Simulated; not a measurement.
Cost and result for the atomization energy of C$_{2}$H$_{6}$FSi, SMILES `CC[SiH]F` radical (10 atoms, 9 bonds).

```xyz
10

C    -0.1554    0.5481   -0.9922
C    -0.6987   -0.3172    0.1459
Si    0.5824   -0.6708    1.4629
F     1.8515   -1.3769    0.7652
H     0.6823    0.0605   -1.4949
H    -0.9271    0.7407   -1.7422
H     0.1977    1.5151   -0.6257
H    -1.5436    0.1738    0.6424
H    -1.0809   -1.2682   -0.2381
H     1.0919    0.5949    2.0767
```

The species carries charge 0 and has multiplicity 2. Geometry: relaxed with PBE0-D4/def2-TZVP. It is one conformer, not always the lowest. Program: an electronic-structure code. All runs use 4 threads of an Arm Neoverse V2 on a shared host. Times are those of one run each, without the atoms' runs, and a repeat can differ threefold. Electronic energies, without spin–orbit coupling; frozen cores. CCSD(T)/CBS adds CCSD(T) − MP2 in def2-TZVPP to the MP2 limit, and its time is that of the two runs behind it. T1 = 0.012; ⟨S²⟩ of the reference is 0.75. HSE06 is the plane-wave form, built on full-range PBE exchange.

CCSD(T)/CBS is a level of theory with its own doubt, some kJ/mol a heavy atom from the limit and from the frozen cores, so smaller differences don't rank the functionals.

```json
{"level": "LDA (SPW92)/def2-TZVPP", "functions": "219", "wall time": "1.3 s"}
{"level": "revPBE-D4/def2-TZVPP", "functions": "219", "wall time": "2.4 s"}
{"level": "PBE0-D4/def2-TZVPP", "functions": "219", "wall time": "3.4 s"}
{"level": "HSE06-D4/def2-TZVPP", "functions": "219", "wall time": "3.7 s"}
{"level": "CAM-B3LYP-D4/def2-TZVPP", "functions": "219", "wall time": "3.8 s"}
{"level": "BHLYP-D4/def2-TZVPP", "functions": "219", "wall time": "3.8 s"}
{"level": "PBE-QIDH/def2-TZVPP", "functions": "219", "wall time": "4.7 s"}
{"level": "r2SCAN-D4/def2-TZVPP (with forces)", "functions": "219", "wall time": "6 s"}
{"level": "r2SCANh-D4/def2-TZVPP", "functions": "219", "wall time": "6.5 s"}
{"level": "CCSD(T)/def2-SVP", "functions": "90", "wall time": "7 s"}
{"level": "MP2/def2-QZVPP", "functions": "421", "wall time": "17 s"}
{"level": "CCSD(T)/def2-TZVPP", "functions": "219", "wall time": "3.9 min"}
{"level": "CCSD(T)/CBS(def2)", "functions": "–", "wall time": "4.2 min"}
```

Problem. What atomization energy does each give, and how far from CCSD(T)/CBS? (Best estimate.)

Solution. The calculation gave: 
```tsv
level	atomization (kJ/mol)	difference from CCSD(T)/CBS	per bond
LDA (SPW92)/def2-TZVPP	4159.9	474.5	52.7
revPBE-D4/def2-TZVPP	3657.7	-27.7	-3.1
PBE0-D4/def2-TZVPP	3688.5	3.1	0.4
HSE06-D4/def2-TZVPP	3690.5	5.1	0.6
CAM-B3LYP-D4/def2-TZVPP	3705.7	20.3	2.3
BHLYP-D4/def2-TZVPP	3604.8	-80.6	-8.9
PBE-QIDH/def2-TZVPP	3668.8	-16.6	-1.8
r2SCAN-D4/def2-TZVPP (with forces)	3702.4	17.0	1.9
r2SCANh-D4/def2-TZVPP	3685.3	-0.1	0.0
CCSD(T)/def2-SVP	3486.6	-198.8	-22.1
MP2/def2-QZVPP	3697.6	12.2	1.4
CCSD(T)/def2-TZVPP	3598.8	-86.6	-9.6
CCSD(T)/CBS(def2)	3685.4	0.0	0.0
```

The D4 term adds +28.1 kJ/mol with B3LYP and +14.6 kJ/mol with PBE0; it sums over pairs of atoms, weighted by their polarisabilities, and B3LYP, whose exchange is more repulsive, gets the larger term. From PBE to PBE0 (25 % exact exchange), in def2-TZVPP and without D4, the atomization energy moves by −42.3 kJ/mol: exact exchange takes away binding that semilocal exchange gives to molecules. At CCSD(T), def2-SVP lies −198.8 kJ/mol from the extrapolated value and def2-TZVPP −86.5 kJ/mol: correlation converges slowly with the basis, and small sets miss more of it in the bonded molecule than in its fragments.

B3LYP here is the variant with VWN-RPA as its local correlation; programs differ in this.
